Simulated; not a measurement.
Consider the formal exchange of groups at a Ga–N bond: `C[O][Ga]([NH2])[F]` + CH₄ → `C[O][Ga]([CH3])[F]` + NH₃.

Calculated with an electronic-structure code (gas phase, PBE0-D4/def2-TZVP geometries, no zero-point term in ΔE). CCSD(T)/CBS is the MP2 limit (def2-TZVPP, def2-QZVPP) plus CCSD(T) − MP2 in def2-TZVPP, frozen cores. This one scheme is used for every species. Functionals use def2-TZVPP. B3LYP here is the variant with VWN-RPA as its local correlation; programs differ in this. For Ga outer-core shells are correlated without core-valence functions, which leaves a few kJ/mol of doubt a bond. Scalar relativity is left out up to krypton. Each species was taken in one conformer, which may not be the lowest.

Is it downhill or uphill in electronic energy at CCSD(T)/CBS, and by how much? (Best estimate.)

The program gave: Uphill: ΔE = +41.7 kJ/mol.

What do these levels give: PBE-D4, r2SCAN-D4, PBE0-D4, ωB97X-V, ωB97M-V, B2PLYP, r2SCAN, PBE0, B3LYP, MP2/def2-TZVPP, CCSD/def2-TZVPP, SCS-MP2/def2-QZVPP? (An estimate is asked.)

The calculation gave: PBE-D4 35.6, r2SCAN-D4 42.4, PBE0-D4 38.6, ωB97X-V 43.9, ωB97M-V 40.6, B2PLYP 45.4, r2SCAN 42.6, PBE0 39.1, B3LYP 43.1, MP2/def2-TZVPP 45.9, CCSD/def2-TZVPP 45.5, SCS-MP2/def2-QZVPP 47.1 kJ/mol.

Largest T1 diagnostic among the species: 0.014.

In def2-TZVPP, CCSD(T) changes the Hartree–Fock value by −10.4 kJ/mol (the triples alone add −1.2 kJ/mol) and MP2 changes it by −8.8 kJ/mol. From PBE to PBE0 (25 % exact exchange), in def2-TZVPP and without D4, ΔE moves by +3.0 kJ/mol.

Wall-clock times of runs on species here (4 to 11 atoms): B97M-V/def2-TZVPP single point (3 runs), 1 to 14 s each on 2 threads; r2SCAN-D4/def2-TZVPP single point (4 runs), 0.6 to 7.5 s each on 2 threads; MP2/def2-QZVPP single point (2 runs), 6 to 7.5 s each on one NVIDIA H100 GPU, with 2 threads; wB97M-V/def2-TZVPP single point (4 runs), 0.9 to 19 s each on 2 threads. The processor was AMD EPYC 7R13 (where recorded). Some hosts and some GPUs were shared with other jobs. The program was a development build.
